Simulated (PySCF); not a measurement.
Structure problem from calculated spectra and properties.

Formula: C5H4ClN.

| Property | Result |
| --- | --- |
| Dipole | 2.08 D [CAM-B3LYP/def2-SVPD] |
| Rotational structure | rotational constants A, B, C: 5.938, 1.613, 1.269 GHz [GFN2-xTB] |
| UV, first state | lowest singlet excitation: 5.04 eV (246 nm, f = 0.005) [TDDFT CAM-B3LYP/def2-SVPD] |
| Polarisability | 75.4 au [CAM-B3LYP/def2-SVPD] |
| XPS | Cl2p3/2 206.5, C1s 290.9, C1s 291.2, C1s 291.4, C1s 291.5, C1s 292.2, N1s 404.9, Cl1s 2829.1 eV [ΔSCF SCAN, pcX-2 on the ionised atom, pcseg-1 elsewhere, spin-free X2C, 2p3/2 from a spin–orbit splitting computed afterwards within the 2p shell] |
| Triplet | lowest triplet excitation (Tamm–Dancoff): 4.15 eV [TDA CAM-B3LYP/def2-SVPD] |
| UV, strongest line | among the 8 lowest singlet transitions: S7 at 7.26 eV (171 nm, f = 0.427) [TDDFT CAM-B3LYP/def2-SVPD] |

Gas-phase values; electronic properties from PySCF, density fitting. Levels stand in brackets. Geometry: GFN2-xTB; no solvent, vibrations or thermal averaging.

Task: Give a SMILES that accounts for the data.

Result: Numbering: `[Cl:1][c:2]1[cH:3][cH:4][cH:5][n:6][cH:7]1`. Its formula, C5H4ClN, gives 4 degrees of unsaturation: 1 ring and 3 π bonds in the structure found (Kekulé form). The core levels belong to: Cl2p3/2 206.5 eV, aryl chlorine [Cl1]; C1s 290.9 eV, aromatic CH carbon [C4]; C1s 291.2 eV, aromatic CH carbon [C3]; C1s 291.4 eV, aromatic CH next to a ring nitrogen [C5]; C1s 291.5 eV, aromatic CH next to a ring nitrogen [C7]; C1s 292.2 eV, aromatic C–Cl carbon [C2]; N1s 404.9 eV, pyridine-type nitrogen [N6]; Cl1s 2829.1 eV, aryl chlorine [Cl1]. The hole state at 291.2 eV has ⟨S²⟩ = 0.82 against 0.75, so that value is less sure. The optimised geometry has point group Cs and is an asymmetric top. Structure: `Clc1cccnc1`. Computed isomers that give other values at the same levels: `N#CC#CCCCl` (rotational constant A: 20.077 GHz; this holds for the one conformer computed); `N#CC1=C(Cl)CC1` (core binding energies: Cl2p3/2 206.9, C1s 291.6, C1s 291.7, C1s 291.7, C1s 292.1, C1s 292.5, N1s 404.7, Cl1s 2829.5 eV); `C#C/C(=C\Cl)N=C` (rotational constant A: 3.869 GHz; this holds for the one conformer computed). The assignments are read from this structure; whether some other isomer fits the data as well wasn't checked.

Run times: 5 timed runs behind this (inputs of 11 atoms) took 17 to 78 s of wall time each (median 41 s), on one thread of Arm Neoverse N1 or Arm Neoverse V1 (where recorded). Among them: TDDFT CAM-B3LYP/def2-SVPD, 17 s. Some hosts were shared with other jobs, which can slow a run.
